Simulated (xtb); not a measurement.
xtb input:

```bash
xtb mol.xyz --gfn 2 --sp --chrg -1 --uhf 0
```
mol.xyz:
```
9

C     -2.35417190     0.07608942    -0.07374204
C     -1.13845496     0.18525793     0.47864528
C      0.10161686    -0.69758492     0.18502119
C      1.30038884     0.05204366    -0.18558989
N      2.22369139     0.68716770    -0.46635726
H     -2.33933676    -0.74094104    -0.83540601
H     -0.91162219     0.93051683     1.25082103
H     -0.14448421    -1.38124696    -0.63127198
H      0.37333025    -1.31333932     1.05435056
```

Task: Which total energy does the run end on?

Result: -13.55801 Eh (GFN2-xTB).

It need not be the lowest isomer of its formula. Whether it binds its extra electron was not tested at this geometry.
